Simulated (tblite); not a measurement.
Species: C₆H₁₁N₂ (doublet state).
Numbering: `[NH:1][CH2:2][C@@:3]1([NH2:4])[CH2:5][C@@H:6]2[CH2:7][C@H:8]12` (hydrogens: H9 on N1; H10, H11 on C2; H12, H13 on N4; H14, H15 on C5; H16 on C6; H17, H18 on C7; H19 on C8)

Geometry (GFN2-xTB, Å), atoms numbered from 1 in this order:
```
atom  x, y, z in Å
N1    -1.6741   -2.1552    0.2256
C2    -1.6120   -0.8121   -0.0863
C3    -0.2139   -0.1637    0.3476
N4     0.0364   -0.2790    1.7408
C5     0.9485   -0.6149   -0.5675
C6     1.0364    0.8066   -1.1110
C7     1.3041    1.7472    0.0198
C8    -0.0910    1.2519   -0.2166
H9    -1.2115   -2.7263   -0.4791
H10   -1.7083   -0.5622   -1.1557
H11   -2.3740   -0.2734    0.4910
H12   -0.6473    0.2213    2.2953
H13    0.0681   -1.2479    2.0352
H14    0.6589   -1.3524   -1.3122
H15    1.8318   -0.9657   -0.0361
H16    1.2295    1.0520   -2.1418
H17    1.8433    1.3961    0.8858
H18    1.4888    2.7794   -0.2378
H19   -0.9234    1.9075   -0.4126
```

Method: GFN2-xTB as coded in tblite; computed harmonic values from a numerical Hessian at the method's own geometry, unscaled. This tight-binding method is rough: wavenumbers can miss measured ones by several per cent, in bad cases by 10 to 20. One conformer, not necessarily the lowest. Open shells enter through the occupations alone, without spin polarisation, and single modes of such species can be off by tens of per cent.

Harmonic wavenumbers (cm⁻¹): 119.7, 157.2, 199.0, 267.4, 279.0, 317.7, 339.1, 395.2, 424.6, 511.6, 644.6, 771.6, 847.0, 852.9, 867.8, 900.0, 932.8, 957.3, 967.7, 990.2, 1008.6, 1023.5, 1051.1, 1072.5, 1079.3, 1091.4, 1119.8, 1154.0, 1187.9, 1218.2, 1225.3, 1249.9, 1262.4, 1295.8, 1330.0, 1362.1, 1452.6, 1464.6, 1475.8, 1523.5, 2801.8, 2904.6, 2999.2, 3018.4, 3086.2, 3089.0, 3093.4, 3109.5, 3330.3, 3406.0, 3437.4.

A = 4076, B = 1622, C = 1487 MHz; mass 111.092 u (most abundant isotopes); point group C1, symmetry number 1; spin multiplicity 2.

**Question.** Zero-point energy?

**Answer.** ½Σν̃ = 35333 cm⁻¹ = 101.02 kcal/mol.

**Question.** Entropy at 298.15 K, 1 bar (ideal gas, RRHO, classical rotation)?

**Answer.** Translation 40.06, rotation 27.88, vibration 18.57, spin (R ln 2) 1.38: S = 87.9 cal/(mol K).

**Question.** And Cp and H(298.15 K) − H(0)?

**Answer.** Cp = 34.04 cal/(mol K), of which vibrations give 26.09 (their classical limit is 51 R = 101.3); H(298.15 K) − H(0) = 5.75 kcal/mol without the zero-point energy, 3.38 from vibrations.

**Question.** What must be added to the electronic energy to get the Gibbs energy at 298.15 K and 1 bar?

**Answer.** ZPE + [H(298.15 K) − H(0)] − T·S = 101.02 + 5.75 − 26.20 = 80.57 kcal/mol.

**Question.** Blend soft modes into free rotors: weight 1/[1 + (100 cm⁻¹/ν̃)⁴] for the oscillator and the rest for a rotor with moment μB/(μ + B), μ = h/(8π²ν), B = 10⁻⁴⁴ kg m². What vibrational entropy results?

**Answer.** 18.43 cal/(mol K) in place of 18.57, which changes −T·S at 298.15 K by +0.04 kcal/mol.

**Question.** How do the functions run with temperature in this model?

**Answer.** 
```
 T (K)  S (cal/(mol K))  Cp (cal/(mol K))  H − H(0) (kcal/mol)  G − H(0) (kcal/mol)  ln q(vib)
    50             55.6               9.5                 0.42                -2.36       0.05
   100             63.7              14.4                 1.01                -5.35       0.43
373.15             96.4              42.2                 8.61               -27.37       5.13
   500            110.5              54.3                14.76               -40.50       7.81
   750            135.9              70.5                30.53               -71.38      13.32
  1000            157.7              80.8                49.52              -108.14      18.69
```

q(vib) and H(0) count from the zero-point level.

Hindered rotation and anharmonicity are outside this model. Other conformers, if any are populated, would add a mixing term that is left out. The structure is chiral; the term R ln 2 for an equal mix with its mirror image is left out.

Cost: the GFN2-xTB harmonic vibrations run behind this (19 atoms in its input) took 0.49 s of wall time on one thread of Arm Neoverse V2. The host was shared with other jobs, which can slow a run.
